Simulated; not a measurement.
Species: Lr59+. Configuration: [Kr] 4d8 (the NIST ground configuration).

Method: scalar-relativistic Kohn-Sham, LDA (Slater exchange, VWN5 correlation), spin-polarised, spherical densities, finite nucleus; open shells are filled with parallel spins first (spin-orbit coupling, left out, can overturn this in heavy ions); Fermi nuclear charge, rms radius 5.95 fm (estimated from 0.836 A^(1/3) + 0.57 fm); computed with a radial shooting solver on a logarithmic mesh with Libxc functionals.

Energy parts (hartree):
part                       energy
total                 -34781.4124
kinetic                43841.6318
electron-nucleus      -84809.5485
Hartree                 6612.1163
exchange-correlation    -425.6120

Orbitals (lengths in bohr, moments of r in powers of bohr; <r^-3> diverges for s and p1/2; r(max) is where P^2 peaks):
orbital	occ.	eigenvalue (hartree)	<r^4>	<1/r>	<r^-3>	r(max)
1s up	1	-5766.169	1.047e-07	152.9	-	0.006499
1s down	1	-5766.164	1.047e-07	152.9	-	0.006499
2s up	1	-1224.778	0.00001345	36.12	-	0.04018
2s down	1	-1224.660	0.00001345	36.12	-	0.04018
2p up	3	-995.5279	0.00001401	27.99	78090	0.03567
2p down	3	-995.4187	0.00001401	27.99	78100	0.03567
3s up	1	-406.1004	0.0004567	13.25	-	0.1144
3s down	1	-406.0187	0.0004565	13.25	-	0.1144
3p up	3	-343.5409	0.0005912	11.02	20290	0.1200
3p down	3	-343.4533	0.0005906	11.02	20290	0.1200
3d up	5	-299.4832	0.0004552	10.06	2004	0.09851
3d down	5	-299.3705	0.0004548	10.06	2004	0.09853
4s up	1	-183.8848	0.006936	6.236	-	0.2453
4s down	1	-183.6319	0.006939	6.236	-	0.2453
4p up	3	-161.4912	0.009335	5.404	6826	0.2637
4p down	3	-161.2440	0.009346	5.402	6821	0.2637
4d up	5	-144.0866	0.009787	4.976	666.9	0.2603
4d down	3	-143.8369	0.009803	4.975	666.6	0.2603
5s up	0	-103.7367	0.05873	3.519	-	0.4440
5s down	0	-103.6080	0.05891	3.515	-	0.4442
5p up	0	-93.76509	0.07737	3.148	2980	0.4771
5p down	0	-93.65186	0.07764	3.144	2973	0.4774

The highest occupied level is 4d down at -3914.0 eV. The electron density at the nucleus is 1.772e+07 e/bohr^3 (large components only). Summed over all electrons, <r^2> = 1.622 bohr^2, which gives a Langevin (diamagnetic) susceptibility term of -1.28 x 10^-6 cm^3/mol. The spin density at the nucleus is -148.8 e/bohr^3 (1s -26.2, 2s -123.5, 3s -3.0, 4s 3.8). Spin moment in Bohr magnetons: 2. The density falls to 0.001 e/bohr^3 at r = 0.77 bohr.

Time and hardware: the calculation behind this took 0.27 s on one thread (processor not recorded).
